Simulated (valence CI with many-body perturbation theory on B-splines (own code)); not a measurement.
E1 transitions of Ds XXVIII

Level of theory: configuration interaction combined with many-body perturbation theory (CI+MBPT): five valence electrons over a frozen Dirac-Fock core [Xe] 4f14 5d10, a basis of 7 s, 7 p, 7 d, 7 f, 4 g, 2 h functions for each j, with the one-electron correlation potential Σ1 (screened to all orders), the two-electron term Σ2, the three-electron term Σ3, Breit, model QED; selected single and double excitations, second order for the rest, scaled by the run's own slope (own B-spline code, finite nucleus).

No measured spectrum was set against this ion. As an estimate, large intervals hold to a few tenths of a per cent, small ones and those within an open d or f shell to about a per cent. Core correlation moves these levels by up to 25000 cm⁻¹, and in measured spectra 5 to 20 % of such shifts remained as error; rates that hang on mixing are uncertain with them. Among the levels kept, up to 390 cm⁻¹ of a level comes from second order outside the variational space, and about a tenth of that is noise between levels of different J, which matters for small intervals. The start configuration was taken from a lighter ion of the sequence.

Lines 101 to 122 of 122 in falling wavelength, among levels below 101500 cm⁻¹, chosen from the strongest by gf and those to the six lowest levels. Wavelengths and rates use the calculated energies. Electric multipoles are in the length gauge, E1 and E2 with the static RPA response of the core. Weak lines are less certain than strong ones. Lines between different terms over intervals too small for the method are left out, as are lines whose strength nearly cancels. Where a level lies close to another of its J and parity, the split of strength between their lines is uncertain. The highest levels of a list are the least certain.

Levels are named by their leading jj configuration (3d3/2^4 stands for four electrons in 3d with j = 3/2), which in mixed levels can hold well under half, so a name can repeat and another be missing. Letters in brackets count levels of one name in rising energy.

| λ vac (Å) | Upper | Lower | A (s⁻¹) | S (a.u.) with core polarisation | S without |
| --- | --- | --- | --- | --- | --- |
| 1625 | (5f5/2^2 5f7/2 6s^2) J=3/2 | (5f5/2^4 6s) J=3/2 | 3.68e-01 | 3.12e-09 | 7.70e-09 |
| 1609 | (5f5/2^2 5f7/2 6s^2) J=9/2 | (5f5/2^4 6s) J=9/2 | 1.12e+04 | 2.30e-04 | 3.38e-04 |
| 1609 | (5f5/2^4 5f7/2) J=1/2 | (5f5/2^4 6s) J=3/2 | 5.72e+03 | 2.35e-05 | 3.51e-05 |
| 1605 | (5f5/2^3 5f7/2 6s) J=7/2 [b] | (5f5/2^3 6s^2) J=9/2 | 3.15e+01 | 5.15e-07 | 7.80e-07 |
| 1600 | (5f5/2^3 5f7/2 6s) J=3/2 [c] | (5f5/2^5) J=5/2 | 2.02e+04 | 1.63e-04 | 2.39e-04 |
| 1534 | (5f5/2^3 5f7/2 6s) J=11/2 [b] | (5f5/2^3 6s^2) J=9/2 | 6.00e+02 | 1.28e-05 | 1.91e-05 |
| 1475 | (5f5/2^2 5f7/2 6s^2) J=7/2 [b] | (5f5/2^4 6s) J=5/2 | 1.42e+03 | 1.81e-05 | 2.71e-05 |
| 1381 | (5f5/2^2 5f7/2 6s^2) J=7/2 [a] | (5f5/2^4 6s) J=9/2 | 2.92e+04 | 3.04e-04 | 4.48e-04 |
| 1377 | (5f5/2^4 5f7/2) J=7/2 | (5f5/2^4 6s) J=7/2 | 2.05e+03 | 2.11e-05 | 3.07e-05 |
| 1368 | (5f5/2^3 5f7/2 6s) J=7/2 [c] | (5f5/2^3 6s^2) J=9/2 | 2.74e+02 | 2.77e-06 | 3.57e-06 |
| 1330 | (5f5/2^2 5f7/2 6s^2) J=9/2 | (5f5/2^4 6s) J=7/2 | 1.77e+03 | 2.06e-05 | 3.01e-05 |
| 1296 | (5f5/2^4 5f7/2) J=5/2 | (5f5/2^4 6s) J=7/2 | 5.79e+01 | 3.74e-07 | 6.14e-07 |
| 1262 | (5f5/2^3 5f7/2 6s) J=11/2 [c] | (5f5/2^3 6s^2) J=9/2 | 2.56e+03 | 3.04e-05 | 4.49e-05 |
| 1256 | (5f5/2^4 5f7/2) J=9/2 | (5f5/2^4 6s) J=9/2 | 1.37e+03 | 1.34e-05 | 1.97e-05 |
| 1195 | (5f5/2^2 5f7/2 6s^2) J=7/2 [b] | (5f5/2^4 6s) J=9/2 | 7.59e+02 | 5.11e-06 | 6.60e-06 |
| 1182 | (5f5/2^4 5f7/2) J=11/2 | (5f5/2^4 6s) J=9/2 | 2.89e+03 | 2.83e-05 | 4.00e-05 |
| 1175 | (5f5/2^3 5f7/2 6s) J=9/2 [c] | (5f5/2^3 6s^2) J=9/2 | 1.13e+03 | 9.07e-06 | 1.41e-05 |
| 1173 | (5f5/2^2 5f7/2 6s^2) J=5/2 | (5f5/2^4 6s) J=7/2 | 1.86e+03 | 8.88e-06 | 1.25e-05 |
| 1170 | (5f5/2^2 5f7/2 6s^2) J=7/2 [a] | (5f5/2^4 6s) J=7/2 | 1.05e+04 | 6.63e-05 | 9.80e-05 |
| 1158 | (5f5/2^3 5f7/2 6s) J=9/2 [d] | (5f5/2^3 6s^2) J=9/2 | 3.44e+02 | 2.64e-06 | 4.21e-06 |
| 1080 | (5f5/2^4 5f7/2) J=9/2 | (5f5/2^4 6s) J=7/2 | 2.14e+02 | 1.33e-06 | 1.74e-06 |
| 1034 | (5f5/2^2 5f7/2 6s^2) J=7/2 [b] | (5f5/2^4 6s) J=7/2 | 4.60e+03 | 2.01e-05 | 3.01e-05 |

The calculation behind this needed 23 min of wall time on one thread of Intel Xeon at 2.3 GHz. The host was shared with other jobs.
